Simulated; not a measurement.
Ge+, configuration [Ar] 3d10 4s2 5s1 (not the ground configuration).

Calculated with a radial shooting solver on a logarithmic mesh with Libxc functionals: scalar-relativistic Kohn-Sham, XLYP, spin-polarised, spherical densities, point nucleus; open shells are filled with parallel spins first.

Energy parts (eV):
| part | energy |
|---|---|
| total | -57116.989 |
| kinetic | 58155.689 |
| electron-nucleus | -137222.239 |
| Hartree | 24122.460 |
| exchange-correlation | -2172.898 |

Orbitals (lengths in bohr, moments of r in powers of bohr):
[
 {"orbital": "1s up", "occ.": "1", "eigenvalue (eV)": "-10979.73", "<r^4>": "0.00002274"},
 {"orbital": "1s down", "occ.": "1", "eigenvalue (eV)": "-10979.72", "<r^4>": "0.00002274"},
 {"orbital": "2s up", "occ.": "1", "eigenvalue (eV)": "-1386.114", "<r^4>": "0.004691"},
 {"orbital": "2s down", "occ.": "1", "eigenvalue (eV)": "-1386.106", "<r^4>": "0.004691"},
 {"orbital": "2p up", "occ.": "3", "eigenvalue (eV)": "-1213.229", "<r^4>": "0.003439"},
 {"orbital": "2p down", "occ.": "3", "eigenvalue (eV)": "-1213.221", "<r^4>": "0.003439"},
 {"orbital": "3s up", "occ.": "1", "eigenvalue (eV)": "-182.0797", "<r^4>": "0.3267"},
 {"orbital": "3s down", "occ.": "1", "eigenvalue (eV)": "-182.0625", "<r^4>": "0.3266"},
 {"orbital": "3p up", "occ.": "3", "eigenvalue (eV)": "-129.2884", "<r^4>": "0.4232"},
 {"orbital": "3p down", "occ.": "3", "eigenvalue (eV)": "-129.2686", "<r^4>": "0.4228"},
 {"orbital": "3d up", "occ.": "5", "eigenvalue (eV)": "-43.0144", "<r^4>": "1.145"},
 {"orbital": "3d down", "occ.": "5", "eigenvalue (eV)": "-42.9842", "<r^4>": "1.142"},
 {"orbital": "4s up", "occ.": "1", "eigenvalue (eV)": "-23.5693", "<r^4>": "30.96"},
 {"orbital": "4s down", "occ.": "1", "eigenvalue (eV)": "-23.5034", "<r^4>": "30.97"},
 {"orbital": "4p up", "occ.": "0", "eigenvalue (eV)": "-14.3465", "<r^4>": "78.01"},
 {"orbital": "4p down", "occ.": "0", "eigenvalue (eV)": "-14.3000", "<r^4>": "73.97"},
 {"orbital": "5s up", "occ.": "1", "eigenvalue (eV)": "-6.4921", "<r^4>": "1201"},
 {"orbital": "4d up", "occ.": "0", "eigenvalue (eV)": "-4.9370", "<r^4>": "966.5"}
]

The highest occupied level is 5s up at -6.492 eV. The configuration is held as typed, so some empty levels lie below it. Summed over all electrons, <r^2> = 48.79 bohr^2, which gives a Langevin (diamagnetic) susceptibility term of -38.6 x 10^-6 cm^3/mol. Spin moment in Bohr magnetons: 1.

Time and hardware: the run behind this took 0.25 s of wall time on one thread (processor not recorded).
